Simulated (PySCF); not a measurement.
Electron correlation in Po²⁺ (polonium, charge +2)

[Xe] 4f14 5d10 6s1 6p3, high-spin 5S determinant (an excited configuration). Calculation: PySCF 2.14, in aug-cc-pVQZ-DK3; scalar relativity by spin-free X2C-1e. Frozen: [Xe] 4f14 5d10; 4 electrons correlated.

```tsv
level	correlation energy (mhartree)
CCSD	-18.90
(T)	-0.19
CCSD(T)	-19.09
```

Diagnostics: T1 = 0.0014, D1 = 0.0029, largest double amplitude 0.026.

Spin-orbit coupling is strong in this species (close to jj coupling), so the high-spin LS determinant is a model state, not a physical level.

Cost of the coupled-cluster step: 19 s of wall time on 1 thread of Neoverse-V1 (shared host), for 4 correlated electrons.

Spin-orbit coupling is strong in this species, so the high-spin LS determinant is a model state.
